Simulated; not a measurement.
A set of 12 reactions (ligand exchange), with CCSD(T)/CBS values in kJ/mol:

| reaction | ΔE |
| --- | --- |
| `B[CH2][GeH3]` + `N[SiH]1CN1` → `BN[SiH]1CN1` + `[CH3][GeH3]` | -114.8 |
| `NB(F)S` + CH₃OH → `COB(N)F` + H₂S | -66.0 |
| `OC(F)[SiH2]S` + `CNC` → `CN(C)[SiH2]S` + `OCF` | -82.3 |
| `N[Si]1(O)CN1` + H₂Se → `O[Si]1([SeH])CN1` + NH₃ | -1.7 |
| `NB(F)S` + H–F → `FB(F)S` + NH₃ | -29.2 |
| `NB(F)S` + CH₃OH → `COB(N)S` + H–F | 15.5 |
| `F[SiH2]O[SiH2]F` + `N[Si](O)(O)F` → `O[Si](O)(F)N[SiH2]F` + `O[SiH2]F` | 50.1 |
| `C[O][GeH]([F])[SH]` + HCl → `C[O][GeH]([F])[Cl]` + H₂S | -19.9 |
| `B[AsH2]` + `COCN` → `BNCOC` + `[AsH3]` | -120.6 |
| `[SiH3][SiH2][SeH]` + `[NH2][AlH2]` → `[AlH2][NH][SiH2][SiH3]` + H₂Se | 16.3 |
| `OC(F)[SiH2]Br` + H₂S → `OC(F)[SiH2]S` + HBr | 29.1 |
| `S=C[SiH2][SeH]` + H–F → `F[SiH2]C=S` + H₂Se | -66.5 |

Calculated with an electronic-structure code (gas phase, PBE0-D4/def2-TZVP geometries, no zero-point term in ΔE). CBS: MP2 limit from def2 TZ/QZ plus the TZ coupled-cluster correction, frozen cores. Small cases extrapolate CCSD(T) itself. DFT in def2-TZVPP. B3LYP here is the variant with VWN-RPA as its local correlation; programs differ in this. For As, Br, Ge, Se outer-core shells are correlated without core-valence functions, which leaves a few kJ/mol of doubt a bond. Scalar relativity is left out up to krypton. One conformer a species, not always the lowest.

(1) Give the mean, mean absolute and largest difference (level minus CCSD(T)/CBS, kJ/mol) for: PBE-D4, r2SCAN-D4, PBE0-D4, B3LYP-D4, ωB97X-V, PBE, PBE0, CCSD/def2-TZVPP, HF/def2-QZVPP, MP2/def2-QZVPP, SCS-MP2/def2-QZVPP, HF/CBS(def2), MP2/CBS(def2), CCSD/CBS(def2). (Best estimate.)

The largest T1 diagnostic in the set is 0.015, for `F[SiH2]C=S` (customary mark 0.02).

CCSD(T)/CBS is a level of theory with its own doubt, and the functionals carry their triple-zeta basis error, so these figures describe this set and don't rank the functionals.

## Answers

(1) Computed: 
```
             level  mean  mean absolute  largest
            PBE-D4   1.5            6.7     14.2
         r2SCAN-D4  -0.4            3.6      8.4
           PBE0-D4   1.3            4.1      7.5
          B3LYP-D4  -1.6            3.6     -8.1
           ωB97X-V  -0.7            3.8     -9.1
               PBE   2.1            6.6     17.1
              PBE0   1.8            4.0     10.0
   CCSD/def2-TZVPP  -1.7            4.3     -9.2
     HF/def2-QZVPP  -2.9           14.8    -28.8
    MP2/def2-QZVPP  -0.4            2.1     -7.0
SCS-MP2/def2-QZVPP  -1.3            2.9     -6.6
      HF/CBS(def2)  -3.0           14.9    -29.1
     MP2/CBS(def2)   0.6            3.2      6.4
    CCSD/CBS(def2)   0.0            2.2     -3.8
```

Wall-clock times of runs on species here (2 to 14 atoms): PBE-D4/def2-TZVPP single point (37 runs), 0.2 to 7 s each on 2 to 4 threads, plus one NVIDIA H100 GPU for one of the runs; r2SCAN-D4/def2-TZVPP single point (37 runs), 0.45 to 12 s each on 2 to 4 threads, plus one NVIDIA H100 GPU for one of the runs; PBE0-D4/def2-TZVP relaxation (36 runs), 0.6 s to 2.6 min each on 2 to 4 threads, plus one NVIDIA H100 GPU for 3 of the runs; PBE0-D4/def2-TZVP vibrational analysis (23 runs), 1.2 s to 3 min each on 2 to 4 threads. They ran on various AMD EPYC, Arm Neoverse and Intel Xeon processors (where recorded). Some hosts and some GPUs were shared, and the program was a development build.
